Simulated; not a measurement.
Consider the substitution at a C–C bond: `C#CC(C)(N)S` + `CN[SiH2]F` → `C#CN(C)[SiH2]F` + `CC(N)S`.

Computed with an electronic-structure code on PBE0-D4/def2-TZVP structures; ΔE is electronic, products minus reactants. CBS: MP2 limit from def2 TZ/QZ plus the TZ coupled-cluster correction, frozen cores. DFT in def2-TZVPP. Each species was taken in one conformer, which may not be the lowest.

```tsv
level	ΔE (kJ/mol)
r2SCAN-D4	25.7
SCS-MP2/def2-QZVPP	36.2
```

(1) What does CCSD(T)/CBS give? (Estimate.)

Largest T1 diagnostic among the species: 0.012.

Answers

(1) The program gave: +34.3 kJ/mol. The listed levels differ from it by -8.6, 1.9 kJ/mol.

In def2-TZVPP, CCSD(T) changes the Hartree–Fock value by +12.1 kJ/mol (the triples alone add +1.7 kJ/mol) and MP2 changes it by +15.9 kJ/mol.

CCSD(T)/CBS has its own doubt, a few kJ/mol and more with outer-core shells, so smaller differences from it don't rank the levels.

Wall times of runs on species here: CCSD(T)/def2-TZVPP single point (4 runs), 12 s to 9.5 min each. They ran on 2 to 4 threads of various AMD EPYC and Arm Neoverse processors, plus one NVIDIA H100 GPU for one of the runs. Shared hosts and GPUs; development build.
